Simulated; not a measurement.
Input (RPA@PBE/def2-TZVPP):

Input:
```yaml
crystal:
  periodic: [false, false, false]
  atoms:
    - {symbol: Te, position_ang: [-0.00000000, -0.00000000, -0.03157231]}
    - {symbol: H, position_ang: [0.00000000, 0.00000000, 1.64175989]}
basis:
  gaussian:
    orbitals: def2-TZVPP
hamiltonian:
  xc: pbe
total_charge: 1
magnetization: {spin_polarized: false}
correlation: {method: rpa, electrons: outside_noble_gas}
```

From its output:

```
integrals: 0.02 GiB planned
551 factors; integrals over basis functions are off by at most 1.4e-3 eV
mean field: 0.15 GiB planned
mean field evaluation 1: about -7297.4480 eV, gradient 1.7e1 eV
mean field evaluation 2: about -7297.4418 eV, gradient 1.7e1 eV
mean field evaluation 4: about -7298.1104 eV, gradient 7.8e0 eV
mean field evaluation 8: about -7298.1105 eV, gradient 7.8e0 eV
mean field evaluation 16: about -7297.4480 eV, gradient 1.7e1 eV
mean field evaluation 32: about -7298.2193 eV, gradient 1.0e-5 eV
mean field -7298.21930791 eV, -268.2046126550 hartree, gradient 2.0e-6 eV, S^2 0.000000; 4 other end points of the search recorded, 0 dependent functions left out; unrestricted orbitals would lower it
unrestricted determinant -7272.72916744 eV, -267.2678672705 hartree, S^2 1.0258
9 core orbitals not correlated
reference -7270.86609153 eV, -267.1994004937 hartree; 3, 3 occupied and 52, 52 virtual orbitals, 551 factors
Unfinished report: …
Error: the energy between an occupied orbital and the lowest state that it is excited into in its spin channel is -0.9511 eV and must be positive: a state without a gap has no random-phase energy
```

The program stopped with an error.
